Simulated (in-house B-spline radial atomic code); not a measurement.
Binding energies in In IV (In3+)

NIST's tabulated ground configuration is [Kr] 4d10; each binding energy is the energy of the ion with one electron taken from that subshell, relaxed, less that of the parent. Method: Dirac-Hartree-Fock, average of configuration, Fermi nucleus of rms radius 4.6156 fm. Calculated with a B-spline radial code for spherical atoms. Energies include first-order Breit, QED and recoil terms.

```tsv
subshell	X-ray name	binding energy (eV)	-ε (eV)	relaxation (eV)
1s	K	27979.3	28132.7	63.5
2s	L1	4284.3	4326.9	33.4
2p1/2	L2	3979.1	4024.8	36.8
2p3/2	L3	3771	3812.9	35.7
3s	M1	868.7	883.7	13.5
3p1/2	M2	745.4	760.7	13.9
3p3/2	M3	706.9	721.2	13.5
3d3/2	M4	490.7	505.9	14.8
3d5/2	M5	483.2	497.9	14.6
4s	N1	169.9	173.4	3.3
4p1/2	N2	128.2	131.4	3.0
4p3/2	N3	121.5	124.4	2.8
4d3/2	N4	55.22	57.15	1.92
4d5/2	N5	54.35	56.18	1.85
```

Relaxation = -ε minus the binding energy without Breit, QED and recoil terms.

Emission lines follow as differences of binding energies, with λ = 12398.42 eV·Å / E:

```csv
line,holes,energy (eV),wavelength (Å)
K-L3,1s → 2p3/2,24208.3,0.51216
K-L2,1s → 2p1/2,24000.2,0.5166
K-M3,1s → 3p3/2,27272.4,0.45461
L3-M5,2p3/2 → 3d5/2,3287.8,3.771
L2-M4,2p1/2 → 3d3/2,3488.4,3.5542
L1-M3,2s → 3p3/2,3577.4,3.4658
L3-M1,2p3/2 → 3s,2902.3,4.2719
L2-N4,2p1/2 → 4d3/2,3923.9,3.1597
```

(1) What screening constant σ does Moseley's law, E = (3/4)·13.6057 eV·(Z - σ)², need for K-L3?

Moseley's non-relativistic formula needs a falling, then negative, screening constant for heavy elements, because relativity binds the 1s electron more strongly than the formula allows.

(2) What does it cost to remove both a 2s and a 4p3/2 electron?

(3) What does it cost to remove both a 4p3/2 and a 4p1/2 electron?

(4) What does it cost to remove both a 4p3/2 and a 4d5/2 electron?

## Answers

(1) σ = 0.29.

(2) 4429.8 eV, which is 23.98 eV more than the two single binding energies together.

(3) 269.88 eV, which is 20.15 eV more than the two single binding energies together.

(4) 193.76 eV, which is 17.87 eV more than the two single binding energies together.

Cost: 27 timed runs behind this took 0.91 to 1.4 s of wall time each (median 1 s), on one thread (processor not recorded).
